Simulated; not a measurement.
Caution: the highest occupied level lies above zero: the isolated polyanion is unbound against loss of an electron, or held by its Coulomb barrier alone, so the level follows the basis.  The multiplicity was assumed; other spin states weren't computed. def2 core potentials replace the inner electrons of Pt.

B3LYP has the VWN-RPA correlation part, as in Gaussian. 

## C18O18Pt9 (charge -2) with the pieces (SMILES) [C-]#[O+] (charge -2, multiplicity 1)

These are B3LYP-D3(BJ)/def2-SVP // PBE-D3(BJ)/def2-SVP run with values and carry that method's errors.

* **HOMO**: 0.08 eV
* **total energy**: -84735.64 eV

```xyz
45

Pt     1.5976    -0.5322    -3.0577
C      3.4310    -0.9350    -3.2083
O      4.5660    -1.1829    -3.2979
C      1.5729     1.5258    -3.4746
O      2.3041     2.3388    -3.9303
Pt    -0.4233     1.3375    -2.9393
C     -1.0013     3.1343    -2.9835
O     -1.3619     4.2413    -3.0112
C     -2.2146     0.3338    -3.3186
O     -3.3094     0.5953    -3.6872
Pt    -1.0405    -1.3576    -2.9861
C     -2.3245    -2.7239    -3.1530
O     -3.1219    -3.5652    -3.2769
C      0.7292    -2.3882    -3.4112
O      1.0534    -3.4571    -3.8082
Pt     1.6812     0.5286    -0.0982
C      3.5433     0.8203    -0.2420
O      4.6894     0.9954    -0.3385
C      0.9732     2.5026    -0.0011
O      1.4002     3.6045    -0.0056
Pt    -0.8802     1.5234     0.1033
C     -2.0572     2.9949     0.2566
O     -2.7869     3.8951     0.3609
C     -2.2458    -0.0779     0.0128
O     -3.4108    -0.2603    -0.0516
Pt    -0.4552    -1.1749    -0.0002
C     -1.1440    -2.9447     0.0006
O     -1.5666    -4.0280     0.0019
C      1.6062    -1.5750    -0.0176
O      2.3425    -2.4964     0.0412
Pt     1.2042     0.7148     2.9415
C      2.8317     1.6702     2.9898
O      3.8380     2.2558     3.0192
C     -0.1598     2.1850     3.4757
O     -0.1641     3.2783     3.9319
Pt    -1.5487     0.6664     3.0572
C     -3.1841     1.5885     3.2049
O     -4.1957     2.1599     3.2941
C     -2.1390    -1.2954     3.4072
O     -3.0927    -1.8769     3.8039
Pt    -0.1322    -1.7060     2.9836
C     -0.0855    -3.5806     3.1478
O     -0.0522    -4.7392     3.2723
C      1.8717    -1.2285     3.3135
O      2.8623    -1.7648     3.6791
```
Charge -2, spin multiplicity 1.
